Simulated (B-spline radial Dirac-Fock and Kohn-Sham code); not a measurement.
Calculated with a radial finite-basis atomic code, using configuration-average Dirac-Fock orbitals.

Q: This computed X-ray form factor belongs to an atom or ion in its tabulated ground configuration. Which?

```
sin θ/λ (Å⁻¹)      f₀
         0.18  27.577
         0.22  27.371
         0.26  27.127
         0.32  26.693
         0.45  25.496
         1.11  16.719
         1.33  13.908
          1.9   8.773
         2.28   6.944
```

A: Xe²⁶⁺, with 28 electrons in [Ar] 3d10. f₀ tends to the number of electrons as s goes to zero, which the first rows give only roughly, and the rate of fall reflects the nuclear charge, 54.

Q: This computed X-ray form factor belongs to an atom or ion in its tabulated ground configuration. Which?

| sin θ/λ (Å⁻¹) | f₀ |
| --- | --- |
| 0.05 | 17.997 |
| 0.25 | 17.934 |
| 0.3 | 17.906 |
| 0.4 | 17.833 |
| 0.8 | 17.347 |
| 1.4 | 16.118 |
| 1.8 | 15.063 |
| 3 | 11.583 |
| 5 | 7.485 |

A: Sg⁸⁸⁺, with 18 electrons in [Ne] 3s2 3p6. f₀ tends to the number of electrons as s goes to zero, which the first rows give only roughly, and the rate of fall reflects the nuclear charge, 106.

Q: This computed X-ray form factor belongs to an atom or ion in its tabulated ground configuration. Which?

| sin θ/λ (Å⁻¹) | f₀ |
| --- | --- |
| 0.19 | 33.624 |
| 0.26 | 33.302 |
| 0.37 | 32.614 |
| 0.51 | 31.459 |
| 0.71 | 29.396 |
| 0.84 | 27.892 |
| 1.39 | 21.459 |
| 1.64 | 18.955 |
| 1.93 | 16.491 |

A: Pb⁴⁸⁺, with 34 electrons in [Ar] 3d10 4s2 4p4. f₀ tends to the number of electrons as s goes to zero, which the first rows give only roughly, and the rate of fall reflects the nuclear charge, 82.

Q: This computed X-ray form factor belongs to an atom or ion in its tabulated ground configuration. Which?

```
sin θ/λ (Å⁻¹)      f₀
         0.13  27.724
         0.31  26.481
         0.39  25.649
         0.48  24.548
         0.92  17.897
         1.14  14.659
         2.16   6.619
         3.32   4.422
         4.11   3.397
```

A: Sn²²⁺, with 28 electrons in [Ar] 3d10. f₀ tends to the number of electrons as s goes to zero, which the first rows give only roughly, and the rate of fall reflects the nuclear charge, 50.
